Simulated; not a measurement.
A set of 12 reactions (ligand exchange), with CCSD(T)/CBS values in kJ/mol:

| reaction | ΔE |
| --- | --- |
| `[BH2][AlH][S]C` + `N[SiH]1CN1` → `BN[SiH]1CN1` + `C[S][AlH2]` | -168.0 |
| `B[SiH](B)F` + `C=C=N` → `BN=C=C` + `B[SiH2]F` | -142.2 |
| `S[CH2][GeH2][Cl]` + H₂S → `[SH][GeH2][Cl]` + CH₃SH | -52.0 |
| `[SiH3]CC[SiH3]` + `C[SiH](N)[AlH2]` → `C[SiH]([AlH2])N[SiH3]` + `CC[SiH3]` | -83.0 |
| `O[SiH](O)/C=C/[SiH3]` + `O[BH][AlH2]` → `[AlH2][BH]O[SiH3]` + `C=C[SiH](O)O` | -86.7 |
| `CO[SiH](F)S[SiH2]F` + `N[SiH](O)O` → `O[SiH](O)N[SiH2]F` + `CO[SiH](F)S` | -7.5 |
| `[Cl][Sn]([Cl])([Cl])[Br]` + `CCNC` → `CC[N](C)[Sn]([Cl])([Cl])[Cl]` + HBr | 78.8 |
| `CO[SiH2][SiH2]O` + `[CH3][AlH][OH]` → `[CH3][AlH][O][SiH2]O` + `CO[SiH3]` | -150.0 |
| `C[CH](C)[InH2]` + `C[SeH]` → `C[Se][InH2]` + `CCC` | -156.4 |
| `[CH3][Zn][CH2][CH2][GeH3]` + `OB(O)O` → `OB(O)[O][GeH3]` + `C[CH2][Zn][CH3]` | -39.1 |
| `C=C[Si](F)(F)[SiH3]` + `ClC[TeH]` → `[SiH3][Te]CCl` + `C=C[SiH](F)F` | -70.8 |
| `BCB(C)C` + `CCCO` → `BOCCC` + `CB(C)C` | -132.3 |

Computed with an electronic-structure code on PBE0-D4/def2-TZVP structures; ΔE is electronic, products minus reactants. CBS: MP2 limit from def2 TZ/QZ plus the TZ coupled-cluster correction, frozen cores. This one scheme is used for every species. DFT in def2-TZVPP. Elements past krypton have def2 core potentials. For Br, Ge, In, Se, Sn, Te outer-core shells are correlated without core-valence functions, which leaves a few kJ/mol of doubt a bond. Scalar relativity is left out up to krypton. One conformer a species, not always the lowest. Close contacts that the SMILES don't draw, and that count in the energies: H···Al 2.00 Å in `C[SiH]([AlH2])N[SiH3]`.

**Question.** Give the mean, mean absolute and largest difference (level minus CCSD(T)/CBS, kJ/mol) for: r2SCAN-D4, PBE0-D4, B2PLYP, PBE, r2SCAN, HF/def2-TZVPP, MP2/def2-TZVPP, SCS-MP2/def2-TZVPP, CCSD/def2-TZVPP, CCSD(T)/def2-TZVPP, SCS-MP2/def2-QZVPP, HF/CBS(def2), MP2/CBS(def2), CCSD/CBS(def2). (Best estimate.)

**Answer.** The program gave:
| level | mean | mean absolute | largest |
| --- | --- | --- | --- |
| r2SCAN-D4 | -0.4 | 4.9 | -8.9 |
| PBE0-D4 | 3.9 | 6.3 | 17.5 |
| B2PLYP | -3.4 | 6.4 | 12.4 |
| PBE | 5.9 | 8.7 | 27.6 |
| r2SCAN | -0.3 | 5.3 | 11.7 |
| HF/def2-TZVPP | -7.6 | 16.0 | 41.3 |
| MP2/def2-TZVPP | -3.9 | 4.4 | -10.2 |
| SCS-MP2/def2-TZVPP | -4.5 | 5.0 | -11.9 |
| CCSD/def2-TZVPP | -1.1 | 3.0 | -6.5 |
| CCSD(T)/def2-TZVPP | -0.9 | 2.5 | -6.3 |
| SCS-MP2/def2-QZVPP | -4.1 | 4.6 | -11.6 |
| HF/CBS(def2) | -8.2 | 16.6 | 42.3 |
| MP2/CBS(def2) | -3.0 | 4.1 | -13.2 |
| CCSD/CBS(def2) | -0.2 | 2.2 | 6.8 |

The largest T1 diagnostic in the set is 0.017, for `BN=C=C` (customary mark 0.02).

CCSD(T)/CBS is a level of theory with its own doubt, and the functionals carry their triple-zeta basis error, so these figures describe this set and don't rank the functionals.

Wall-clock times of runs on species here (2 to 16 atoms): PBE0-D4/def2-TZVPP single point (48 runs), 0.25 to 29 s each on 2 to 5 threads, plus one NVIDIA H100 GPU for 8 of the runs; CCSD(T)/def2-QZVPP single point (6 runs), 6.5 to 54 s each on 2 to 4 threads, plus one NVIDIA H100 GPU for 2 of the runs; PBE0-D4/def2-TZVP relaxation (48 runs), 0.6 s to 6.5 min each on 2 to 5 threads, plus one NVIDIA H100 GPU for 9 of the runs; PBE0-D4/def2-TZVP vibrational analysis (36 runs), 2.9 s to 10 min each on 2 to 5 threads, plus one NVIDIA H100 GPU for 3 of the runs. They ran on various AMD EPYC, Arm Neoverse and Intel Xeon processors (where recorded). Some hosts and some GPUs were shared with other jobs. The program was a development build.
